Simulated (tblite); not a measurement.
C5H8NO2 (doublet state).
Atom-mapped SMILES: `[CH3:1][O:2][C@@H:3]1[CH2:4][C@H:5]1[C:6]([NH:7])=[O:8]` (hydrogens: H9, H10, H11 on C1; H12 on C3; H13, H14 on C4; H15 on C5; H16 on N7)

Structure used (GFN2-xTB), in Å, numbered top down from 1:
```
atom  x, y, z in Å
C1    -2.3514    0.5401   -0.5605
O2    -1.7532   -0.2781    0.4198
C3    -0.4750   -0.6861    0.1084
C4     0.3808   -1.2224    1.1976
C5     0.7051    0.1364    0.6294
C6     1.8594    0.2919   -0.2796
N7     2.4919    1.4324   -0.2720
O8     2.2567   -0.5998   -1.0522
H9    -3.3579    0.7574   -0.2090
H10   -2.4000    0.0260   -1.5268
H11   -1.7948    1.4749   -0.6863
H12   -0.3509   -1.0912   -0.8951
H13    1.0453   -2.0372    0.9548
H14   -0.0365   -1.2476    2.1914
H15    0.4931    1.0076    1.2330
H16    3.2799    1.5046   -0.9053
```

The geometry is computed with GFN2-xTB (gas phase). This method treats the open shell by occupation alone, without spin polarisation.

Masses are those of the commonest isotopes; rigid-rotor values at the optimised geometry. The values belong to one conformer with, in the numbering `[CH3:1][O:2][C@@H:3]1[CH2:4][C@H:5]1[C:6]([NH:7])=[O:8]`, C1–O2–C3–C4 163°, C4–C5–C6–N7 -149°, C5–C6–N7–H 180°.

Task: What are A, B and C (GHz)?

Result: Ia = 129.84, Ib = 403.04, Ic = 448.50 u·Å²; 505379 MHz·u·Å²/I gives 3892, 1254 and 1127 MHz, that is A = 3.8923, B = 1.2539, C = 1.1268 GHz.

Task: Classify the top.

Result: A near-prolate asymmetric top; Ray's κ = -0.908.

Task: Is it planar, by Δ = Ic − Ia − Ib?

Result: Not planar: Δ = Ic − Ia − Ib = -84.38 u·Å². For a rigid frame Δ = −2 Σ m c², so Σ m c² = 42.19 u·Å² lies off the ab plane: 7.82 from hydrogen and 34.37 from heavier atoms. The atom farthest from that plane is 1.62 Å away.

Task: Give the other two planar moments, Paa and Pbb, and the rms extents of the mass along the axes.

Result: Paa = Σ m a² = (Ib + Ic − Ia)/2 = 360.85 and Pbb = Σ m b² = (Ia + Ic − Ib)/2 = 87.65 u·Å². With the mass M = 114.06 u, the rms extents √(P/M) along a, b and c are 1.78, 0.88, 0.61 Å.

Task: List the rotational levels J(Ka,Kc) to J = 5 (MHz).

Result: Above 0(0,0):
J = 1: 1(0,1) 2381, 1(1,1) 5019, 1(1,0) 5146
J = 2: 2(0,2) 7138, 2(1,2) 9653, 2(1,1) 10035, 2(2,1) 17950, 2(2,0) 17954
J = 3: 3(0,3) 14262, 3(1,3) 16602, 3(1,2) 17365, 3(2,2) 25092, 3(2,1) 25114, 3(3,1) 38604, 3(3,0) 38604
J = 4: 4(0,4) 23741, 4(1,4) 25862, 4(1,3) 27133, 4(2,3) 34612, 4(2,2) 34678, 4(3,2) 48136, 4(3,1) 48137, 4(4,1) 67041, 4(4,0) 67041
J = 5: 5(0,5) 35556, 5(1,5) 37430, 5(1,4) 39333, 5(2,4) 46505, 5(2,3) 46660, 5(3,3) 60054, 5(3,2) 60057, 5(4,2) 78955, 5(4,1) 78955, 5(5,1) 103263, 5(5,0) 103263

Task: Estimate the classical rotational partition function at 50 K, 200 K and 298.15 K.

Result: Point group C1, symmetry number σ = 1; q = (√π/σ)·√((kT/h)³/(ABC)), k/h = 20836.6 MHz/K: 25400 at 50 K, 203000 at 200 K, 370000 at 298.15 K.

For this open shell read J as N, the rotation without spin; fine and hyperfine splittings come on top. Its GFN2-xTB frequencies are all real (lowest 52 cm⁻¹). These are rigid-rotor constants of the computed structure; measured ground-state constants (B0) also hold zero-point vibration.

The run took 0.82 s of wall time on Arm Neoverse V1, one thread, shared host with 32 logical CPUs at a one-minute load of 39. These figures are those of the optimisation.
